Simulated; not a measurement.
At, configuration [Xe] 4f14 5d10 6p5 5f2 (not the ground configuration). All-electron calculation, Dirac Kohn-Sham, LDA (Slater exchange, Perdew-Wang correlation), spin-unpolarised, spherical densities, finite nucleus; open shells fill j = l - 1/2 first; Fermi nuclear charge, rms radius 5.5391 fm. Program: a radial shooting solver on a logarithmic mesh with Libxc functionals.

Normalised radial functions P(r) = r R(r) (large component), r in bohr:

r           5p3/2    6p3/2    5f7/2
0.002381   0.0101   0.0036   0.0000
0.003386   0.0189   0.0068   0.0000
0.004776   0.0342   0.0123   0.0000
0.006791   0.0611   0.0220   0.0000
0.009579   0.1037   0.0373   0.0000
0.01362    0.1685   0.0607   0.0000
0.01921    0.2493   0.0897   0.0001
0.02732    0.3255   0.1171   0.0003
0.03853    0.3355   0.1205   0.0009
0.05479    0.1942   0.0693   0.0027
0.07729   -0.1204  -0.0442   0.0070
0.1099    -0.4419  -0.1591   0.0162
0.155     -0.3695  -0.1300   0.0309
0.2204     0.2395   0.0916   0.0467
0.3109     0.6968   0.2460   0.0498
0.4421     0.1875   0.0352   0.0266
0.6236    -0.8494  -0.3238  -0.0214
0.8867    -1.2336  -0.2845  -0.0794
1.261     -0.7528   0.2383  -0.1281
1.779     -0.2337   0.6915  -0.1637
2.529     -0.0320   0.6926  -0.1952
3.567     -0.0017   0.3780  -0.2249
5.072     0.0000   0.1075  -0.2574
7.155     0.0000   0.0150  -0.2906
10.17     0.0000   0.0007  -0.2860
14.35     0.0000   0.0000  -0.2042
20.41      0.0000   0.0000  -0.0834
28.78      0.0000   0.0000  -0.0167

5p3/2: eigenvalue -123.31 eV, 3 radial nodes at r = 0.0688, 0.196, 0.471 bohr, <r> = 0.919 bohr, 90 % of the charge inside 1.32 bohr. 6p3/2: eigenvalue -16.182 eV, 4 radial nodes at r = 0.0687, 0.194, 0.456, 1.10 bohr, <r> = 2.41 bohr, 90 % of the charge inside 3.49 bohr. 5f7/2 (empty): eigenvalue -0.512 eV, 1 radial node at r = 0.543 bohr, <r> = 9.47 bohr, 90 % of the charge inside 15.5 bohr.

Time and hardware: the calculation behind this took 0.22 s (wall time) on one thread (processor not recorded).
